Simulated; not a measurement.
**Nudged elastic band run: F$_{3}$H$_{5}$Si$_{2}$**

input.yaml

```yaml
crystal:
  periodic: [false, false, false]
  atoms:
    - { symbol: Si, position_ang: [0.662302, -0.050774, -0.168269] }
    - { symbol: H, position_ang: [1.276891, 0.123359, 1.150563] }
    - { symbol: F, position_ang: [1.740894, 0.149491, -1.331537] }
    - { symbol: F, position_ang: [-0.507678, 1.018891, -0.406162] }
    - { symbol: F, position_ang: [0.02983, -1.509984, -0.327872] }
    - { symbol: Si, position_ang: [-3.022184, 0.056765, 1.360488] }
    - { symbol: H, position_ang: [-2.995669, -0.708845, 0.082089] }
    - { symbol: H, position_ang: [-4.114013, -0.465921, 2.234799] }
    - { symbol: H, position_ang: [-3.249245, 1.505828, 1.092653] }
    - { symbol: H, position_ang: [-1.717828, -0.11881, 2.070748] }
basis:
  gaussian: { orbitals: def2-SVP }
hamiltonian:
  xc: pbe0
  dispersion: d4
neb:
  order_check: false
  images: 8
  f_tol: 0.03
  max_iterations: 25
  climbing: false
  final_atoms:
    - { symbol: Si, position_ang: [-0.52134548, -0.24364229, -0.59338182] }
    - { symbol: H, position_ang: [0.13159783, 0.53810812, 2.61734531] }
    - { symbol: F, position_ang: [0.79369876, -0.00981813, 0.30671771] }
    - { symbol: F, position_ang: [-0.45528288, 0.82566983, -1.79158405] }
    - { symbol: F, position_ang: [-0.37246878, -1.70064026, -1.25560621] }
    - { symbol: Si, position_ang: [-2.48930006, -0.05095653, 0.62895976] }
    - { symbol: H, position_ang: [-3.63011931, -0.31444812, -0.29534754] }
    - { symbol: H, position_ang: [-2.47459616, -1.05740296, 1.72829742] }
    - { symbol: H, position_ang: [-2.58322716, 1.32994879, 1.18186698] }
    - { symbol: H, position_ang: [-0.29565677, 0.68318154, 3.23023245] }
  initial_path:
    images:
      - { positions_ang: [[0.662302, -0.050774, -0.168269], [1.276891, 0.123359, 1.150563], [1.740894, 0.149491, -1.331537], [-0.507678, 1.018891, -0.406162], [0.02983, -1.509984, -0.327872], [-3.022184, 0.056765, 1.360488], [-2.995669, -0.708845, 0.082089], [-4.114013, -0.465921, 2.234799], [-3.249245, 1.505828, 1.092653], [-1.717828, -0.11881, 2.070748]] }
      - { positions_ang: [[0.51362955, -0.03871176, -0.13391618], [0.99628336, 0.09610768, 1.29403702], [1.68435404, 0.11796497, -1.16018163], [-0.56475345, 1.08137373, -0.43423364], [-0.14543092, -1.46214919, -0.37424103], [-2.88143032, 0.04348725, 1.23781168], [-3.03758163, -0.75435744, 0.06168441], [-3.73822713, -0.46107897, 2.22701168], [-3.18079302, 1.47010226, 1.00812565], [-1.54275049, -0.09273853, 2.03140202]] }
      - { positions_ang: [[0.36495711, -0.02664953, -0.09956336], [0.71567572, 0.06885635, 1.43751105], [1.62781408, 0.08643895, -0.98882626], [-0.62182891, 1.14385645, -0.46230527], [-0.32069184, -1.41431439, -0.42061005], [-2.74067664, 0.0302095, 1.11513536], [-3.07949425, -0.79986987, 0.04127982], [-3.36244126, -0.45623693, 2.21922436], [-3.11234104, 1.43437653, 0.92359829], [-1.36767297, -0.06666706, 1.99205605]] }
      - { positions_ang: [[0.21628466, -0.01458729, -0.06521054], [0.43506808, 0.04160503, 1.58098507], [1.57127412, 0.05491292, -0.81747088], [-0.67890436, 1.20633918, -0.49037691], [-0.49595276, -1.36647958, -0.46697908], [-2.59992297, 0.01693175, 0.99245904], [-3.12140688, -0.84538231, 0.02087524], [-2.98665539, -0.4513949, 2.21143704], [-3.04388906, 1.39865079, 0.83907094], [-1.19259546, -0.04059559, 1.95271007]] }
      - { positions_ang: [[0.06761221, -0.00252506, -0.03085772], [0.15446044, 0.0143537, 1.7244591], [1.51473416, 0.02338689, -0.64611551], [-0.73597981, 1.2688219, -0.51844854], [-0.67121368, -1.31864478, -0.5133481], [-2.45916929, 0.00365401, 0.86978273], [-3.1633195, -0.89089475, 0.00047065], [-2.61086951, -0.44655286, 2.20364973], [-2.97543707, 1.36292506, 0.75454358], [-1.01751794, -0.01452412, 1.9133641]] }
      - { positions_ang: [[-0.06390418, -0.02395487, -0.07809248], [0.02720564, 0.06043694, 1.88743491], [1.40949024, 0.00568588, -0.46408721], [-0.73015813, 1.24735289, -0.67238433], [-0.71591354, -1.3398288, -0.61642968], [-2.39995996, -0.00831505, 0.78850181], [-3.23381398, -0.84707287, -0.04146675], [-2.42871209, -0.51227308, 2.14737177], [-2.90143509, 1.34338292, 0.76445625], [-0.85949891, 0.07458606, 2.0421957]] }
      - { positions_ang: [[-0.1782645, -0.07887672, -0.20691481], [0.05330369, 0.17985473, 2.06991251], [1.25554237, 0.00180988, -0.27138598], [-0.66143932, 1.14193212, -0.95218426], [-0.63005235, -1.43003167, -0.77622381], [-2.42229498, -0.01897542, 0.7486163], [-3.33289031, -0.71391669, -0.10493694], [-2.4401831, -0.64855555, 2.04260318], [-2.82188311, 1.34002439, 0.86880893], [-0.71853838, 0.22673493, 2.33920489]] }
      - { positions_ang: [[-0.29262483, -0.13379858, -0.33573715], [0.07940174, 0.29927253, 2.25239011], [1.1015945, -0.00206612, -0.07868475], [-0.59272051, 1.03651136, -1.23198419], [-0.54419116, -1.52023453, -0.93601794], [-2.44463001, -0.02963579, 0.70873078], [-3.43196664, -0.5807605, -0.16840714], [-2.45165412, -0.78483802, 1.9378346], [-2.74233113, 1.33666586, 0.97316161], [-0.57757784, 0.3788838, 2.63621407]] }
      - { positions_ang: [[-0.40698515, -0.18872044, -0.46455948], [0.10549978, 0.41869032, 2.43486771], [0.94764663, -0.00594212, 0.11401648], [-0.5240017, 0.9310906, -1.51178412], [-0.45832997, -1.6104374, -1.09581208], [-2.46696503, -0.04029616, 0.66884527], [-3.53104298, -0.44760431, -0.23187734], [-2.46312514, -0.92112049, 1.83306601], [-2.66277914, 1.33330733, 1.07751429], [-0.4366173, 0.53103267, 2.93322326]] }
      - { positions_ang: [[-0.52134548, -0.24364229, -0.59338182], [0.13159783, 0.53810812, 2.61734531], [0.79369876, -0.00981813, 0.30671771], [-0.45528288, 0.82566983, -1.79158405], [-0.37246878, -1.70064026, -1.25560621], [-2.48930006, -0.05095653, 0.62895976], [-3.63011931, -0.31444812, -0.29534754], [-2.47459616, -1.05740296, 1.72829742], [-2.58322716, 1.32994879, 1.18186698], [-0.29565677, 0.68318154, 3.23023245]] }
```

Run as:

```bash
$ dft run input.yaml --threads 2 --pin off --max-ram 3072MiB --backend cpu --events-out ev --progress --plain --runs-dir out
```

Output, in part (warnings, iteration lines):

```
NEB end point (image 0): max|allowed force component| = 1.731e-2 eV/Å (the criterion of neb.relax_end_points is 1.000e-2)
NEB end point (image 9): max|allowed force component| = 4.832e-3 eV/Å (the criterion of neb.relax_end_points is 1.000e-2)
NEB iter   1: max|band force component| = 1.123e1 eV/Å  barrier→ = 5.4134 eV  barrier← = 5.1454 eV  Δτ_max = 0.2000 Å  (233 SCF iters)
NEB iter   2: max|band force component| = 5.643e0 eV/Å  barrier→ = 3.6817 eV  barrier← = 3.4137 eV  Δτ_max = 0.2000 Å  (214 SCF iters)
NEB iter   3: max|band force component| = 2.239e0 eV/Å  barrier→ = 2.6998 eV  barrier← = 2.4318 eV  Δτ_max = 0.2000 Å  (215 SCF iters)
NEB iter   4: max|band force component| = 2.186e0 eV/Å  barrier→ = 2.8127 eV  barrier← = 2.5447 eV  Δτ_max = 0.1305 Å  (209 SCF iters)
NEB iter   5: max|band force component| = 7.723e-1 eV/Å  barrier→ = 2.8621 eV  barrier← = 2.5941 eV  Δτ_max = 0.1633 Å  (205 SCF iters)
NEB iter   6: max|band force component| = 9.445e-1 eV/Å  barrier→ = 2.9388 eV  barrier← = 2.6708 eV  Δτ_max = 0.0831 Å  (207 SCF iters)
NEB iter   7: max|band force component| = 3.776e-1 eV/Å  barrier→ = 2.9007 eV  barrier← = 2.6327 eV  Δτ_max = 0.1666 Å  (199 SCF iters)
NEB iter   8: max|band force component| = 8.857e-1 eV/Å  barrier→ = 2.8961 eV  barrier← = 2.6281 eV  Δτ_max = 0.0839 Å  (206 SCF iters)
NEB iter   9: max|band force component| = 8.197e-1 eV/Å  barrier→ = 2.9307 eV  barrier← = 2.6627 eV  Δτ_max = 0.0833 Å  (196 SCF iters)
NEB iter  10: max|band force component| = 4.267e-1 eV/Å  barrier→ = 2.9428 eV  barrier← = 2.6748 eV  Δτ_max = 0.1687 Å  (197 SCF iters)
NEB iter  11: max|band force component| = 5.473e-1 eV/Å  barrier→ = 3.0118 eV  barrier← = 2.7438 eV  Δτ_max = 0.0836 Å  (207 SCF iters)
NEB iter  12: max|band force component| = 4.526e-1 eV/Å  barrier→ = 3.0163 eV  barrier← = 2.7483 eV  Δτ_max = 0.0834 Å  (199 SCF iters)
NEB iter  13: max|band force component| = 3.186e-1 eV/Å  barrier→ = 2.9962 eV  barrier← = 2.7282 eV  Δτ_max = 0.0832 Å  (202 SCF iters)
NEB iter  14: max|band force component| = 2.586e-1 eV/Å  barrier→ = 2.9833 eV  barrier← = 2.7153 eV  Δτ_max = 0.0833 Å  (201 SCF iters)
NEB iter  15: max|band force component| = 4.094e-1 eV/Å  barrier→ = 2.9662 eV  barrier← = 2.6982 eV  Δτ_max = 0.0416 Å  (194 SCF iters)
NEB iter  16: max|band force component| = 4.779e-1 eV/Å  barrier→ = 2.9524 eV  barrier← = 2.6844 eV  Δτ_max = 0.0208 Å  (195 SCF iters)
NEB iter  17: max|band force component| = 4.886e-1 eV/Å  barrier→ = 2.9283 eV  barrier← = 2.6603 eV  Δτ_max = 0.0207 Å  (187 SCF iters)
NEB iter  18: max|band force component| = 3.766e-1 eV/Å  barrier→ = 2.9019 eV  barrier← = 2.6339 eV  Δτ_max = 0.0208 Å  (189 SCF iters)
NEB iter  19: max|band force component| = 2.871e-1 eV/Å  barrier→ = 2.8650 eV  barrier← = 2.5970 eV  Δτ_max = 0.0415 Å  (189 SCF iters)
NEB iter  20: max|band force component| = 3.843e-1 eV/Å  barrier→ = 2.7850 eV  barrier← = 2.5170 eV  Δτ_max = 0.0207 Å  (204 SCF iters)
NEB iter  21: max|band force component| = 4.279e-1 eV/Å  barrier→ = 2.7426 eV  barrier← = 2.4746 eV  Δτ_max = 0.0208 Å  (201 SCF iters)
NEB iter  22: max|band force component| = 4.280e-1 eV/Å  barrier→ = 2.6817 eV  barrier← = 2.4137 eV  Δτ_max = 0.0208 Å  (191 SCF iters)
NEB iter  23: max|band force component| = 4.144e-1 eV/Å  barrier→ = 2.6329 eV  barrier← = 2.3649 eV  Δτ_max = 0.0412 Å  (192 SCF iters)
NEB iter  24: max|band force component| = 3.639e-1 eV/Å  barrier→ = 2.6587 eV  barrier← = 2.3907 eV  Δτ_max = 0.0420 Å  (197 SCF iters)
NEB iter  25: max|band force component| = 3.219e-1 eV/Å  barrier→ = 2.5606 eV  barrier← = 2.2926 eV  Δτ_max = 0.0824 Å  (188 SCF iters)
Error: NEB band did not converge after 25 iterations: max|band force component| = 3.22e-1 eV/Å (threshold 3.0e-2); raise `neb.max_iterations` in a new run, which can start from the last band evaluated (`neb.initial_path`, with `crystal.atoms` and `neb.final_atoms` set to its first and last images), …
```

It did not converge within its limit. The band didn't meet its force threshold, so its energies are provisional: the largest band force was still 0.32 eV/Å, and over the last iterations the top moved between 2.56 and 2.66 eV. The orbitals stay closed-shell, which can raise the energy where a bond breaks towards radicals; this wasn't checked here.

Final band (atoms are numbered from 1 in the order of the input):

| image | path coordinate (Å) | energy (kcal/mol) | Si1–H2 (Å) | Si6–H10 (Å) | Si1–Si6 (Å) |
| --- | --- | --- | --- | --- | --- |
| 0 | 0.00 | 0.0 | 1.47 | 1.50 | 3.99 |
| 1 | 0.99 | 0.1 | 1.46 | 1.49 | 3.99 |
| 2 | 1.99 | 4.1 | 1.46 | 1.49 | 3.59 |
| 3 | 2.98 | 26.4 | 1.49 | 1.53 | 3.03 |
| 4 | 3.98 | 59.0 | 1.78 | 2.12 | 2.54 |
| 5 | 4.96 | 15.7 | 2.43 | 2.61 | 2.35 |
| 6 | 5.95 | 7.3 | 2.99 | 3.34 | 2.33 |
| 7 | 6.94 | 6.6 | 3.33 | 3.88 | 2.32 |
| 8 | 7.92 | 6.4 | 3.39 | 3.72 | 2.32 |
| 9 | 8.91 | 6.2 | 3.37 | 3.48 | 2.32 |

Run time: 10 min on 2 threads of Intel(R) Xeon(R) Platinum 8259CL CPU @ 2.50GHz (Skylake/Cascade Lake) (shared host), peak memory 0.28 GiB.
